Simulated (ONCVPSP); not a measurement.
# Pseudopotential generation for samarium (Sm): ONCV, PBE, scalar-relativistic.

ONCVPSP 4.0.1 input, shortened (lines: element, Z, core and valence counts, functional; n l f; lmax; l rc ep ncon nbas qcut; lloc lpopt rc5 dvloc0; l nproj debl; icmod fcfact rcfact), PBE, scalar-relativistic:

```
  Sm 62.00    9    5        4      upf
    1    0    2.00
    2    0    2.00
    2    1    6.00
    3    0    2.00
    3    1    6.00
    3    2   10.00
    4    0    2.00
    4    1    6.00
    4    2   10.00
    4    3    6.00
    5    0    2.00
    5    1    6.00
    5    2    1.00
    6    0    1.00
    3
    0    0.70    0.00    3    7   19.10
    1    2.50    0.00    3    7    6.00
    2    4.00    0.00    4    8    3.70
    3    1.50    0.00    4    8   10.70
    4    5    0.70    4.00
    0    2    1.90
    1    3    1.90
    2    2    2.60
    3    1    4.00
    2    0.20    1.10
```

All-electron outer shells of the reference configuration (PBE, scalar-relativistic, ld1.x):

```json
{"shell": "4d", "level (eV)": "-127.82", "outermost node (bohr)": "0.28", "outermost maximum (bohr)": "0.59"}
{"shell": "5s", "level (eV)": "-42.17", "outermost node (bohr)": "0.69", "outermost maximum (bohr)": "1.27"}
{"shell": "5p", "level (eV)": "-22.21", "outermost node (bohr)": "0.73", "outermost maximum (bohr)": "1.43"}
{"shell": "6s", "level (eV)": "-3.22", "outermost node (bohr)": "1.71", "outermost maximum (bohr)": "3.75"}
{"shell": "4f", "level (eV)": "-1.47", "outermost node (bohr)": "–", "outermost maximum (bohr)": "0.61"}
{"shell": "5d", "level (eV)": "-1.13", "outermost node (bohr)": "0.84", "outermost maximum (bohr)": "2.25"}
```

Problem. Does the generator finish with these settings?

Solution. No. ONCVPSP 4.0.1 stopped with "sratom123: lschfb convergence ERROR n,l,iter= 4 3 4": the all-electron bound-state solver failed for one shell.

Timing: the ONCVPSP run behind this lasted 0.05 s of wall time on one thread (processor not recorded).
